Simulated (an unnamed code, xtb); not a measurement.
Two conformers of C2H6ClGaO

Structure X: `[CH3][Ga]([OH])[CH2]Cl`, a singlet. Structure Y: `[CH3][Ga]([OH])[CH2]Cl`, a singlet. Both are isolated molecules in the gas phase, relaxed with PBE0-D3(BJ)/def2-SVP.

X (Å):

```xyz
11

C    -1.7496   -1.2898   -0.3234
C    -0.9683    1.0961    2.1319
Cl   -1.0532    2.5203    1.0134
Ga   -0.5130   -0.3501    0.8539
O     1.2146   -0.7849    0.6780
H    -2.2979   -2.0615    0.2394
H    -1.1982   -1.7798   -1.1380
H    -2.4882   -0.5962   -0.7513
H     1.8271   -0.3097    1.2471
H    -0.2109    1.3226    2.8940
H    -1.9495    1.0041    2.6164
```

Y (Å):

```tsv
atom	x (Å)	y (Å)	z (Å)
C	0.2123	-1.1804	-0.2919
C	0.0694	2.3199	-0.1547
Cl	1.4782	2.3791	0.9844
Ga	-0.6377	0.5134	0.1970
O	-2.1548	0.5890	1.1461
H	1.3067	-1.0717	-0.2674
H	-0.0791	-1.9981	0.3830
H	-0.0774	-1.4621	-1.3168
H	-2.4927	-0.2553	1.4594
H	0.4576	2.5090	-1.1640
H	-0.6204	3.1241	0.1317
```

Task: Estimate which is lower in electronic energy at CCSD(T)/def2-SVP + ΔMP2/def2-TZVPP, and by roughly how much.

Result: Too close to call at this level: CCSD(T)/def2-SVP + ΔMP2/def2-TZVPP gives E(Y) − E(X) = −0.005 eV.

Level by level:

| level | geometry | E(Y) − E(X) (eV) | departure from the last row (eV) | job, with rough time for the two |
| --- | --- | --- | --- | --- |
| PBE0-D3(BJ)/def2-SVP | PBE0-D3(BJ)/def2-SVP | −0.005 | +0.001 | optimisation, 53 s |
| HF/def2-SVP | PBE0-D3(BJ)/def2-SVP | −0.005 | 0.000 | part of the CCSD(T) run |
| MP2/def2-SVP | PBE0-D3(BJ)/def2-SVP | −0.001 | +0.004 | part of the CCSD(T) run |
| CCSD(T)/def2-SVP | PBE0-D3(BJ)/def2-SVP | −0.002 | +0.003 | single point |
| CCSD(T)/def2-SVP + ΔMP2/def2-TZVPP | PBE0-D3(BJ)/def2-SVP | −0.005 |  | single point, 49 s |

The largest departure from CCSD(T)/def2-SVP + ΔMP2/def2-TZVPP is that of MP2/def2-SVP, 0.004 eV. Levels run at GFN2-xTB geometries aren't shown. The last row adds to CCSD(T) the change of the MP2 difference between the two basis sets, here −0.003 eV.

With thermal terms from frequencies at re-optimised GFN2-xTB minima (ideal gas, soft modes damped towards free rotors, one conformer each, 298.15 K, 1 atm): on the last row, ΔE + ΔZPE = −0.006, ΔH = −0.005, ΔG = −0.004 eV.

The correlated steps freeze 17 core orbitals; the filled d shell of Ga is correlated, in a basis made for valence electrons. Run with the unnamed code, xtb 6.7.1; the last row on 2 threads of Intel(R) Xeon(R) Platinum 8488C (Sapphire Rapids) on a shared host.

Wall-clock times with 11 atoms in the input: unnamed code (9 runs), 0.32 to 80 s each. They ran on 2 threads of Intel Xeon Platinum 8488C (Sapphire Rapids). Each time covers all that its run computed. The machines were shared, and the unnamed code was a development build.
